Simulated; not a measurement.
Geometry optimisation, DFT PBE, scalar-relativistic, plane waves, PAW.

Input:

```yaml
crystal:
  lattice:
    - [7.78, 0.0, 0.0]
    - [0.0, 5.501291, 0.0]
    - [0.0, 0.0, 16.125968]
  atoms:
    - { symbol: Pd, position: [0.25, 0.25, 0.0620118] }
    - { symbol: Pd, position: [0.75, 0.25, 0.0620118] }
    - { symbol: Pd, position: [0.25, 0.75, 0.0620118] }
    - { symbol: Pd, position: [0.75, 0.75, 0.0620118] }
    - { symbol: Pd, position: [0.0, 0.0, 0.147298] }
    - { symbol: Pd, position: [0.5, 0.0, 0.147298] }
    - { symbol: Pd, position: [0.0, 0.5, 0.147298] }
    - { symbol: Pd, position: [0.5, 0.5, 0.147298] }
    - { symbol: Pd, position: [0.25, 0.25, 0.2325842] }
    - { symbol: Pd, position: [0.75, 0.25, 0.2325842] }
    - { symbol: Pd, position: [0.25, 0.75, 0.2325842] }
    - { symbol: Pd, position: [0.75, 0.75, 0.2325842] }
    - { symbol: Pd, position: [0.0, 0.0, 0.3178704] }
    - { symbol: Pd, position: [0.5, 0.0, 0.3178704] }
    - { symbol: Pd, position: [0.0, 0.5, 0.3178704] }
    - { symbol: Pd, position: [0.5, 0.5, 0.3178704] }
    - { symbol: Pd, position: [0.2583582, -0.0254259, 0.4511957] }
basis:
  ecutwfc: 420.0
kpoints:
  mp_grid: { grid: [2, 3, 1] }
hamiltonian:
  xc: pbe
scf:
  occupations: { method: fermi_dirac, width: 0.15 }
  lower_state_search: "off"
relax:
  f_tol: 0.03
  max_steps: 60
  adjacent_minimum: "off"
  constraints: [{ sites: [0, 1, 2, 3] }]
```

Run as:

```bash
$ dft run input.yaml --threads 4 --pin off --max-ram 10240MiB --backend cpu --events-out ev --progress --plain --runs-dir out
```

Problem. Where does it end, and by what steps?

Solution. The forces met the threshold. The force dipped under the threshold on the way, but the program's further checks kept it going. Limits of this set-up: coarse k mesh, thin slab, slab without dipole correction. After 11 steps the energy has fallen by 1.387 eV; Pd17 moved furthest, 1.53 Å. Joined: Pd11–Pd17 (3.74 → 2.69 Å), Pd15–Pd17 (3.93 → 2.68 Å), Pd16–Pd17 (3.87 → 2.68 Å).

| step | energy less start (eV) | largest force component (eV/Å) | accepted |
| --- | --- | --- | --- |
| 0 | 0.0000 | 1.664 | yes |
| 1 | -0.4137 | 1.396 | yes |
| 2 | -0.6451 | 0.714 | yes |
| 3 | -0.7799 | 0.289 | yes |
| 4 | -0.9022 | 0.444 | yes |
| 5 | -1.0269 | 0.546 | yes |
| 6 | -1.1576 | 0.536 | yes |
| 7 | -1.2813 | 0.406 | yes |
| 8 | -1.3590 | 0.164 | yes |
| 9 | -1.3863 | 0.019 | yes |
| 10 | -1.3863 | 0.019 | yes |
| 11 | -1.3874 | 0.012 | yes |

```xyz
17
Lattice="7.7800 0.0000 0.0000 0.0000 5.5013 0.0000 0.0000 0.0000 16.1260" Properties=species:S:1:pos:R:3
Pd 1.945 1.375 1.000
Pd 5.835 1.375 1.000
Pd 1.945 4.126 1.000
Pd 5.835 4.126 1.000
Pd -0.018 0.008 2.328
Pd 3.908 0.008 2.328
Pd -0.017 2.744 2.328
Pd 3.907 2.744 2.328
Pd 1.945 1.377 3.784
Pd 5.835 1.376 3.849
Pd 1.945 4.129 3.687
Pd 5.835 4.126 3.807
Pd 0.008 0.010 5.155
Pd 3.883 0.010 5.155
Pd 0.008 2.745 5.153
Pd 3.882 2.745 5.153
Pd 1.945 -1.375 6.380
```

Whether the end is a true minimum wasn't checked by a vibrational analysis.

Run time: 95 s on 4 threads of Intel(R) Xeon(R) Platinum 8488C (Sapphire Rapids), with other jobs on the host, peak memory 2 GiB.
